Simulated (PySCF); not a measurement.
Stepwise substitution at one centre (Ga N(CH3)2-I). Gas-phase values, no solvent. One relaxed conformer stands for each flexible species; it need not be the lowest. Strings in code marks are SMILES.

Level of theory: PBE0-D3(BJ)/def2-TZVP // PBE0-D3(BJ)/def2-SVP (PySCF). All candidates: neutral, multiplicity 1. Delta-SCF ions had no search for a lower state. Excitations are Tamm–Dancoff values on a coarser integration grid. The basis has no diffuse functions, so Rydberg states are missing or too high.

```
Property                                  Result
--------------------------------------  --------
vertical ionisation energy (Delta-SCF)   8.31 eV
T1 excitation (TDA)                      3.67 eV
HOMO                                    -6.75 eV
```

Question: Name which member has these values.
A. `[I][Ga]([I])[I]`
B. `C[N](C)[Ga]([N](C)C)[N](C)C`
C. `C[N](C)[Ga]([I])[I]` (C–N–Ga–I torsion 0°)

Answer: C, `C[N](C)[Ga]([I])[I]` (C–N–Ga–I torsion 0°). The others give `C[N](C)[Ga]([N](C)C)[N](C)C`: 7.28 eV, 4.57 eV, -5.78 eV; `[I][Ga]([I])[I]`: 9.43 eV, 3.74 eV, -7.78 eV
